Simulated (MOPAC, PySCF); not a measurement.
C4H14GeN2, SMILES `C[N](C)[GeH2][N](C)C` (C–N–Ge–N torsion 56°, N–Ge–N–C torsion -153°), neutral singlet in the gas phase. 

Cartesian coordinates (Å):
SMILES: C[N](C)[GeH2][N](C)C
```xyz
21

C      1.8066    -1.0823    -0.1804
N      1.4158     0.2654     0.1681
C      2.5084     1.1071     0.5941
Ge    -0.0882     0.9785    -0.6024
N     -1.4202    -0.2160    -0.1987
C     -2.5757    -0.3638    -1.0513
C     -1.6589    -0.5533     1.1869
H      2.2788    -1.5876     0.6847
H      0.9185    -1.6687    -0.4647
H      2.5350    -1.1248    -1.0204
H      2.1420     2.1091     0.8692
H      3.0049     0.6788     1.4871
H      3.2958     1.2369    -0.1812
H     -0.2036     2.3859     0.0294
H     -0.1065     1.0545    -2.1475
H     -3.4325     0.2796    -0.7515
H     -2.3219    -0.1174    -2.0948
H     -2.9396    -1.4101    -1.0366
H     -0.7276    -0.4449     1.7651
H     -2.4402     0.0789     1.6642
H     -1.9909    -1.6058     1.2807
```
Charge 0, spin multiplicity 1.

All levels are single points at this geometry (r2SCAN-D4/def2-SVP); Pople sets use spherical d functions. Orbital energies aren't observables, and empty levels follow the basis.

B3LYP/6-31G* in PySCF gives gap (eV) = 6.58.

Problem. Estimate the gap (eV) from each of these levels: PBE-D3(BJ)/def2-TZVP in PySCF; r2SCAN-D4/def2-TZVP in PySCF; B3LYP/LANL2DZ in PySCF; BP86/6-31G* in PySCF; PBE/6-31G* in PySCF; HF/3-21G in PySCF; HF/6-31G* in PySCF; PM3 in MOPAC.

Solution. 
```tsv
level	gap (eV)
PBE-D3(BJ)/def2-TZVP in PySCF	4.83
r2SCAN-D4/def2-TZVP in PySCF	5.43
B3LYP/LANL2DZ in PySCF	6.47
BP86/6-31G* in PySCF	4.96
PBE/6-31G* in PySCF	4.87
HF/3-21G in PySCF	13.84
HF/6-31G* in PySCF	13.39
PM3 in MOPAC	8.09
```
